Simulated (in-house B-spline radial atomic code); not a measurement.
## Solving the quasi-particle equation for 7s up of Mc V (Mc4+)

Configuration [Rn] 5f14 6d10 7s1, highest spin, start r2SCAN; correlation leaves out the 14 deepest shells, empty levels kept to 2083.33 hartree. Computed with a B-spline radial code for spherical atoms: all electrons, scalar-relativistic (spin-free one-electron X2C), finite nucleus, each spin shell either full or empty, empty states to l = 9 with an (l + 1/2)⁻⁴ tail; G0W0 by contour deformation at full frequency.

The configuration is carried over from the isoelectronic series.

RPA overbinds a lone outer s electron by self-correlation, and G0W0 tends to as well.

At the mean-field level ε = -54.869 eV the matrix elements are Σx = -24.622 eV, v_xc = -20.774 eV and Σc(ε) = -1.867 eV, and the slope of the correlation self-energy is dΣc/dω = -0.0513. The quasi-particle energy solves E = ε + Σx − v_xc + Σc(E).

Problem. What does the linearised equation give?

Solution. Z = 1/(1 − dΣc/dω) = 1/1.0513 = 0.9512. The first-order shift is Σx − v_xc + Σc(ε) = -24.622 − (-20.774) + (-1.867) = -5.715 eV, so E ≈ ε + Z × shift = -54.869 + 0.9512 × (-5.715) = -60.305 eV.

Problem. How does that compare with the full solution and with static screening?

Solution. Solving the equation at full frequency dependence gives E = -60.247 eV, where Σc = -1.530 eV and the weight is 0.925; the linearised value is off by 58 meV. Leaving Z out would give -60.584 eV. Static COHSEX puts -3.911 eV in place of Σc and gives -62.628 eV, 2.38 eV deeper.

Time and hardware: the run behind this needed 3.8 s on one thread of Arm Neoverse N1. The host was shared with other jobs, which can slow a run.
